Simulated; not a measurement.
One change: `BBCC` becomes `CC[BH][AlH][CH3]`.

PBE0-D4/def2-TZVP geometries, multiplicity 1. Each molecule was computed in one conformer, which needn't be the lowest.

```csv
property,`BBCC`
HOMO–LUMO gap (PBE0/def2-TZVPP) / eV,6.43
size of the dipole moment (B3LYP/def2-TZVPP) / D,0.74
size of the dipole moment (ωB97M-V/def2-TZVPP) / D,0.74
HOMO–LUMO gap (ωB97M-V/def2-TZVPP) / eV,10.63
LUMO energy (PBE0/def2-TZVPP) / eV,-1.54
size of the dipole moment (PBE/def2-TZVPP) / D,0.83
```

Q: What does the change do to each property? (Best estimate.)

A: Computed: 
| property | `CC[BH][AlH][CH3]` | shift |
| --- | --- | --- |
| HOMO–LUMO gap (PBE0/def2-TZVPP) / eV | 5.11 | -1.32 |
| size of the dipole moment (B3LYP/def2-TZVPP) / D | 1.15 | 0.41 |
| size of the dipole moment (ωB97M-V/def2-TZVPP) / D | 1.14 | 0.40 |
| HOMO–LUMO gap (ωB97M-V/def2-TZVPP) / eV | 9.12 | -1.51 |
| LUMO energy (PBE0/def2-TZVPP) / eV | -1.62 | -0.08 |
| size of the dipole moment (PBE/def2-TZVPP) / D | 1.26 | 0.43 |

With PBE0 the HOMO rises by 1.24 eV and the LUMO falls by 0.08 eV, so the gap narrows by about 1.32 eV. PBE moves the HOMO by 1.08 eV and ωB97M-V by 1.40 eV. Dipoles are sizes alone; their direction can turn.

B3LYP here is the variant with VWN-RPA as its local correlation; programs differ in this.

Positive LUMOs are unbound, so they and the gaps depend on the basis.

Wall times of runs on species here (12 to 15 atoms): PBE0-D4/def2-TZVPP single point (2 runs), 2.7 to 4.1 s each on 2 to 4 threads; B97M-V/def2-TZVPP single point, 8.5 s on 2 threads; PBE0-D4/def2-TZVP relaxation (2 runs), 52 to 93 s each on 2 to 4 threads; PBE0-D4/def2-TZVP vibrational analysis, 2.3 min on 2 threads. They ran on Arm Neoverse V1 or Intel Xeon Platinum 8375C. The hosts were shared, so the times are rough. The program was a development build.
